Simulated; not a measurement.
**Ligand exchange: C2H7BrSi + C2H5I → C3H10Si + CH2BrI**

Species: C2H7BrSi `CC[SiH2]Br`, singlet; C2H5I (iodoethane) `CCI`, singlet; C3H10Si `CC[SiH2]C`, singlet; CH2BrI (bromoiodomethane) `BrCI`, singlet. The partners trade Br for CH3: Si–Br and C–CH3 bonds give way to Si–CH3 and C–Br.

Shapes, held fixed at every level: PBE0-D4/def2-TZVP. Flexible molecules stand in one conformer, not always the lowest. Programs: an electronic-structure code. The zero-point and thermal change to 298 K, harmonic and unscaled (PBE0-D4/def2-TZVP), is -6.1 kJ/mol.

| level | kind | ΔH(298 K) (kJ/mol) | less CCSD(T)/def2-TZVPP | core time (sum over the molecules) |
| --- | --- | --- | --- | --- |
| BHLYP-D4/def2-TZVPP | global hybrid | +133.0 | +7.0 | 32 s |
| wB97M-V/def2-TZVPP | range-separated hybrid | +127.6 | +1.6 | 97 s |
| wB97X-V/def2-TZVPP | range-separated hybrid | +127.8 | +1.8 | 65 s |
| MP2/def2-TZVPP | perturbation theory | +128.7 | +2.7 | – |
| CCSD(T)/def2-SVP | coupled cluster or CI | +138.7 | +12.7 | 42 s |
| CCSD/def2-TZVPP | coupled cluster or CI | +128.8 | +2.8 | – |
| CCSD(T)/def2-TZVPP | coupled cluster or CI | +126.0 | 0.0 | 15 min |

The highest level, CCSD(T)/def2-TZVPP, gives ΔH(298 K) = +126.0 kJ/mol; the levels span +126.0 to +138.7. The column of differences is taken from that level and isn't an error. No measured value is set beside it here. For atoms past krypton def2 sets carry core potentials with scalar relativity. Relativity is left out for Br. Outer-core shells of Br, I are correlated in most correlated rows, in sets that cover them unevenly. Core time is wall time times threads, on shared x86 and Arm servers, and rough.

Time and hardware: 24 timed runs behind this (inputs of 5 to 14 atoms) needed 1.9 s to 1.9 min of wall time each (median 5.8 s), on 2 to 4 threads of various Arm Neoverse and Intel Xeon processors (where recorded). Among them: BHLYP-D4/def2-TZVPP single point (4 runs), 1.9 to 2.8 s each; PBE0-D4/def2-TZVP vibrational analysis (4 runs), 32 s to 1.9 min each. This isn't a like-for-like benchmark. Some hosts were shared with other jobs. The program was a development build.
